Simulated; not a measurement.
All-electron atom: the lawrencium ion Lr0.375+ in [Xe] 4f(up 7, down 6.625) 5d10 5f14 6s2 6p6 7s2 7p1 (fractional occupations, a model configuration).

Method: scalar-relativistic Kohn-Sham, BLYP, spin-polarised, spherical densities, finite nucleus; open shells are filled with parallel spins first (spin-orbit coupling, left out, can overturn this in heavy ions); Fermi nuclear charge, rms radius 5.95 fm (estimated from 0.836 A^(1/3) + 0.57 fm); computed with a radial shooting solver on a logarithmic mesh with Libxc functionals.

Energy parts (hartree):
| part | energy |
|---|---|
| total | -37484.3054 |
| kinetic | 46599.3158 |
| electron-nucleus | -97164.8243 |
| Hartree | 13663.6745 |
| exchange-correlation | -582.4715 |

Orbitals (lengths in bohr, moments of r in powers of bohr; r(90%) holds 90 % of the orbital's charge):
| orbital | occ. | eigenvalue (hartree) | <r^4> | <1/r> | r(90%) |
|---|---|---|---|---|---|
| 1s up | 1 | -5651.236 | 1.044e-07 | 153.0 | 0.0215 |
| 1s down | 1 | -5651.236 | 1.044e-07 | 153.0 | 0.0215 |
| 2s up | 1 | -1106.365 | 0.00001344 | 36.15 | 0.0753 |
| 2s down | 1 | -1106.364 | 0.00001344 | 36.15 | 0.0753 |
| 2p up | 3 | -876.5465 | 0.00001403 | 27.99 | 0.0761 |
| 2p down | 3 | -876.5456 | 0.00001403 | 27.99 | 0.0761 |
| 3s up | 1 | -289.5863 | 0.0004732 | 13.14 | 0.183 |
| 3s down | 1 | -289.5681 | 0.0004732 | 13.14 | 0.183 |
| 3p up | 3 | -227.3613 | 0.0006256 | 10.90 | 0.196 |
| 3p down | 3 | -227.3410 | 0.0006255 | 10.90 | 0.196 |
| 3d up | 5 | -182.5853 | 0.0004927 | 9.953 | 0.186 |
| 3d down | 5 | -182.5692 | 0.0004926 | 9.953 | 0.186 |
| 4s up | 1 | -78.85097 | 0.009028 | 5.768 | 0.379 |
| 4s down | 1 | -78.82260 | 0.009030 | 5.767 | 0.379 |
| 4p up | 3 | -58.59822 | 0.01343 | 4.895 | 0.420 |
| 4p down | 3 | -58.57234 | 0.01343 | 4.895 | 0.420 |
| 4d up | 5 | -41.52344 | 0.01637 | 4.410 | 0.443 |
| 4d down | 5 | -41.49830 | 0.01638 | 4.409 | 0.443 |
| 4f up | 7 | -24.62557 | 0.01594 | 4.070 | 0.441 |
| 4f down | 6.625 | -24.59706 | 0.01596 | 4.069 | 0.442 |
| 5s up | 1 | -18.68967 | 0.1413 | 2.695 | 0.751 |
| 5s down | 1 | -18.68107 | 0.1414 | 2.695 | 0.751 |
| 5p up | 3 | -12.10477 | 0.2445 | 2.269 | 0.863 |
| 5p down | 3 | -12.09895 | 0.2447 | 2.269 | 0.863 |
| 5d up | 5 | -6.14640 | 0.4588 | 1.914 | 1.01 |
| 5d down | 5 | -6.14210 | 0.4592 | 1.913 | 1.01 |
| 6s up | 1 | -2.86448 | 3.317 | 1.145 | 1.66 |
| 6s down | 1 | -2.86208 | 3.320 | 1.145 | 1.66 |
| 6p up | 3 | -1.34041 | 9.434 | 0.8701 | 2.15 |
| 6p down | 3 | -1.33874 | 9.406 | 0.8701 | 2.15 |
| 5f up | 7 | -0.72471 | 2.673 | 1.372 | 1.53 |
| 5f down | 7 | -0.72183 | 2.669 | 1.371 | 1.53 |
| 7s up | 1 | -0.33784 | 197.0 | 0.3940 | 4.63 |
| 7s down | 1 | -0.32690 | 192.1 | 0.3984 | 4.59 |
| 7p up | 1 | -0.13982 | 949.2 | 0.2658 | 6.86 |
| 7p down | 0 | -0.12576 | 1052 | 0.2625 | 7.05 |

The highest occupied level is 7p up at -3.805 eV. The density falls to 0.001 e/bohr^3 at r = 5.16 bohr. Summed over all electrons, <r^2> = 93.09 bohr^2, which gives a Langevin (diamagnetic) susceptibility term of -73.7 x 10^-6 cm^3/mol. The spin density at the nucleus is -14.86 e/bohr^3 (1s -0.32, 2s -2.79, 3s -25.92, 4s 13.80, 5s 14.82, 6s 2.72, 7s -17.17). The electron density at the nucleus is 1.783e+07 e/bohr^3 (large components only).

The calculation behind this took 0.35 s on one thread (processor not recorded).
